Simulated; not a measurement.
The same ligand exchange along the group B, Al, In.

Calculated with an electronic-structure code (gas phase, PBE0-D4/def2-TZVP geometries, no zero-point term in ΔE). CCSD(T)/CBS is the MP2 limit (def2-TZVPP, def2-QZVPP) plus CCSD(T) − MP2 in def2-TZVPP, frozen cores. This one scheme is used for every species. Functionals use def2-TZVPP. B3LYP here is the variant with VWN-RPA as its local correlation; programs differ in this. Elements past krypton have def2 core potentials. For In outer-core shells are correlated without core-valence functions, which leaves a few kJ/mol of doubt a bond. One conformer a species, not always the lowest.

| reaction | CCSD(T)/CBS(def2) (eV) |
| --- | --- |
| `CB([SiH3])Cl` + NH₃ → `CB(N)Cl` + SiH₄ | ? |
| `[CH3][Al]([SiH3])[Cl]` + NH₃ → `[CH3][Al]([NH2])[Cl]` + SiH₄ | -0.95 |
| `[CH3][In]([SiH3])[Cl]` + NH₃ → `[CH3][In]([NH2])[Cl]` + SiH₄ | 0.18 |

(1) Fill in the missing values. (Estimate.)

Largest T1 diagnostic: 0.013, for `[CH3][In]([NH2])[Cl]`.

## Answers

(1) Computed: `CB([SiH3])Cl` + NH₃ → `CB(N)Cl` + SiH₄: -1.54 eV.

Wall-clock times of runs on species here (4 to 10 atoms): PBE0-D4/def2-TZVPP single point (8 runs), 0.45 to 6.5 s each; PBE0-D4/def2-TZVP vibrational analysis (8 runs), 7.5 s to 7.9 min each. They ran on 2 to 4 threads of AMD EPYC 7R13 (where recorded). Some hosts were shared, and the program was a development build.
